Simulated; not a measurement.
Relaxation of a periodic cell of 33 atoms, H22SO10 (contents 10 H2O + 1 SH2, density as packed 0.99 g/cm³ with natural masses), to a largest force component of 0.3 eV/Å in at most 15 steps.

Theory: DFT r2SCAN-D3(BJ), scalar-relativistic, plane waves, PAW. Settings: accuracy low, cutoff 500 eV, k mesh 1x1x1, fermi-dirac smearing 0.02 eV, no spin polarisation.

```xyz
33
Lattice="7.1138 0.0000 0.0000 0.0000 7.1138 0.0000 0.0000 0.0000 7.1138" Properties=species:S:1:pos:R:3
O 6.933 4.157 6.081
H 6.998 5.115 5.953
H 6.484 3.844 5.282
O 2.538 1.418 2.733
H 3.386 1.870 2.611
H 2.170 1.365 1.838
O 1.987 4.659 7.118
H 2.269 4.262 6.281
H 1.544 5.478 6.851
O 0.275 3.345 2.467
H 0.857 2.983 3.151
H 0.883 3.764 1.840
O 4.391 6.850 5.313
H 4.330 5.885 5.370
H 5.256 7.053 5.699
O 1.994 1.349 6.138
H 2.079 2.005 5.430
H 1.931 0.504 5.667
O 4.432 3.889 1.539
H 5.064 4.249 2.179
H 4.838 3.059 1.249
O 6.644 5.881 1.760
H 6.489 6.521 1.051
H 7.025 5.115 1.306
O 3.275 5.533 3.346
H 3.198 4.701 2.857
H 3.312 6.209 2.653
O 4.868 2.627 6.005
H 4.424 1.801 5.762
H 4.687 3.218 5.260
S 5.011 1.284 3.694
H 5.841 0.247 3.522
H 5.769 1.832 4.653
```

**Question.** Where does it end, and by what steps?

**Answer.** The run ended unconverged. Limits of this set-up: coarse k mesh, low accuracy level. After 14 steps the energy has fallen by 5.946 eV; H2 moved furthest, 1.71 Å.

| step | energy less start (eV) | largest force component (eV/Å) | accepted |
| --- | --- | --- | --- |
| 0 | 0.0000 | 2.457 | yes |
| 1 | -1.2624 | 1.589 | yes |
| 2 | -2.0457 | 1.418 | yes |
| 3 | -2.6886 | 2.154 | yes |
| 4 | -3.3480 | 1.827 | yes |
| 5 | -3.9399 | 0.966 | yes |
| 6 | -4.2954 | 1.175 | yes |
| 7 | -4.6129 | 1.212 | yes |
| 8 | -4.8593 | 1.424 | yes |
| 9 | -5.0510 | 1.209 | yes |
| 10 | -5.2580 | 0.997 | yes |
| 11 | -5.4421 | 0.969 | yes |
| 12 | -5.6224 | 0.755 | yes |
| 13 | -5.7885 | 0.662 | yes |
| 14 | -5.9460 | 0.632 | yes |

```xyz
33
Lattice="7.1138 0.0000 0.0000 0.0000 7.1138 0.0000 0.0000 0.0000 7.1138" Properties=species:S:1:pos:R:3
O 7.043 4.298 5.467
H 7.259 4.220 4.517
H 6.165 3.862 5.578
O 2.633 1.339 2.551
H 3.317 2.025 2.421
H 2.211 1.256 1.688
O 1.896 4.571 7.418
H 1.260 4.290 6.726
H 1.705 5.518 7.475
O 0.336 3.766 2.537
H 0.519 2.831 2.710
H 1.046 4.039 1.919
O 4.199 6.431 5.882
H 3.839 5.954 5.097
H 4.886 6.974 5.448
O 2.384 1.399 5.772
H 2.215 1.490 4.822
H 2.919 0.569 5.838
O 4.486 3.511 2.031
H 5.434 3.485 2.240
H 4.450 3.449 1.056
O 6.491 6.268 1.057
H 5.859 6.257 0.316
H 6.544 5.336 1.321
O 3.161 5.549 3.522
H 3.631 4.933 2.927
H 3.129 6.400 3.058
O 4.420 3.243 6.326
H 3.748 2.549 6.120
H 3.884 4.062 6.303
S 6.222 1.019 3.917
H 6.918 -0.082 3.585
H 6.971 1.260 5.012
```

Time of the run: 3.5 min on 1 thread of Arm Neoverse V2, with other jobs on the host, peak memory 0.67 GiB.
